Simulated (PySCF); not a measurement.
Cards and structures have been mixed up. Pair them.

Structures:
1. `[F][Ti+]1234([F])([F])<-[cH]5[cH]->1[cH]->2[cH-]->3[cH]->45`
2. `C=C(C=O)CF`
3. `FC(F)(F)CCF`
4. `[Na][K]`
5. `C1=NCC1`

Card P (geometry PBE0-D3(BJ)/def2-TZVP):
* Rotational constants A, B, C: 14.136, 12.907, 7.376 GHz
* Point group: Cs
* Dipole moment (B97-2/pcSseg-2): 2.41 D
* 13C chemical shifts (computed TMS as zero) by class (GIAO B97-2/pcSseg-2): 192.6 (1 C), 61.9 (1 C), 38.0 (1 C) ppm
* HOMO energy (B97-2/pcSseg-2): -7.22 eV

Card Q (geometry PBE0-D3(BJ)/def2-SVP):
- Rotational constants A, B, C: 5.087, 1.429, 1.410 GHz
- Static isotropic polarisability (wB97X-D/def2-SVPD): 41.1 au
- Lowest triplet excitation (Tamm–Dancoff) (TDA wB97X-D/def2-SVPD): 9.42 eV
- Vertical ionisation energy (ΔSCF wB97X-D/def2-SVPD): 12.79 eV
- 13C chemical shifts (computed TMS as zero) by class (GIAO PBE0/pcSseg-1): 129.9 (1 C), 77.9 (1 C), 37.5 (1 C) ppm
- HOMO energy (wB97X-D/def2-SVPD): -12.03 eV

Card R (geometry PBE0-D3(BJ)/def2-SVP):
- Rotational constants A, B, C: 6.507, 2.553, 1.855 GHz
- Static isotropic polarisability (wB97X-D/def2-SVPD): 54.1 au
- Lowest singlet excitation (TDDFT wB97X-D/def2-SVPD): 3.91 eV (317 nm, f = 0.000)
- Dipole moment (wB97X-D/def2-SVPD): 2.21 D
- Vertical ionisation energy (ΔSCF wB97X-D/def2-SVPD): 10.24 eV

Card S (geometry PBE0-D3(BJ)/def2-TZVP):
- Rotational constant B (linear): 2.769 GHz
- Dipole moment (B97-2/pcSseg-2): 2.98 D
- Isotropic shieldings of nuclei other than C and H, by class (GIAO B97-2/pcSseg-2): 616 (1 Na), 1266 (1 K) ppm
- Point group: C∞v

Card T (geometry PBE0-D3(BJ)/def2-SVP):
- Rotational constants A, B, C: 1.956, 1.334, 1.333 GHz
- Static isotropic polarisability (wB97X-D/def2-SVPD): 82.3 au
- Strongest line among the 15 lowest singlet transitions (TDDFT wB97X-D/def2-SVPD): S10 at 6.81 eV (182 nm, f = 0.369)
- Lowest triplet excitation (Tamm–Dancoff) (TDA wB97X-D/def2-SVPD): 3.96 eV
- HOMO energy (wB97X-D/def2-SVPD): -9.80 eV
- 13C chemical shifts (computed TMS as zero) by class (GIAO B3LYP/pcSseg-1 (pcSseg-2 on Ti)): 124.1 (5 C) ppm
- Dipole moment (wB97X-D/def2-SVPD): 3.65 D

Each SMILES stands for a single optimised conformer of the isolated species, non-relativistic unless stated. Electronic properties by PySCF. NMR classes are plain means over equivalent atoms (diastereotopic ones count apart unless rotation or inversion swaps them), as if these changed places fast.

Question: Which card belongs to which structure?

Answer: P = 5, Q = 3, R = 2, S = 4, T = 1. What ties each card to its structure:
- 1 (card T), C5H5F3Ti, monoisotopic mass 170.0 u, 9 heavy atoms: 5 C in 1 class; a nearly prolate symmetric top with C = 1.333 GHz, the lowest such constant on the cards; polarisability 82.3 au for 84 electrons, the largest shown; dipole 3.65 D.
- 2 (card R), C4H5FO, monoisotopic mass 88.0 u, 6 heavy atoms: an asymmetric top with C = 1.855 GHz; polarisability 54.1 au for 46 electrons; dipole 2.21 D.
- 3 (card Q), C3H4F4, monoisotopic mass 116.0 u, 7 heavy atoms: 3 C in 3 classes; the least shielded carbon (129.9 ppm) is a CF3 carbon; an asymmetric top with C = 1.410 GHz; polarisability 41.1 au for 58 electrons, the smallest shown.
- 4 (card S), KNa, monoisotopic mass 62.0 u, 2 heavy atoms: point group C∞v; a linear rotor with B = 2.769 GHz; dipole 2.98 D.
- 5 (card P), C3H5N, monoisotopic mass 55.0 u, 4 heavy atoms: 3 C in 3 classes; the least shielded carbon (192.6 ppm) is an imine carbon; an asymmetric top with C = 7.376 GHz, the highest such constant on the cards; dipole 2.41 D.

Wall time of the runs: PBE0/pcSseg-1 NMR shielding (11 atoms), 12 s; B97-2/pcSseg-2 NMR shielding (2 runs, 2 to 9 atoms), 1.7 to 23 s each; PBE0-D3(BJ)/def2-SVP geometry optimisation (3 runs, 11 to 14 atoms), 17 s to 3.9 min each; B3LYP/pcSseg-1 Ti:pcSseg-2 NMR shielding (14 atoms), 39 s; PBE0-D3(BJ)/def2-TZVP geometry optimisation (2 runs, 2 to 9 atoms), 7.6 s to 1.8 min each; TDDFT wB97X-D/def2-SVPD (3 runs, 11 to 14 atoms), 68 to 91 s each. They ran on one thread of Arm Neoverse N1 or Arm Neoverse V1 (where recorded). This isn't a like-for-like benchmark. Some hosts were shared, so the times are rough.
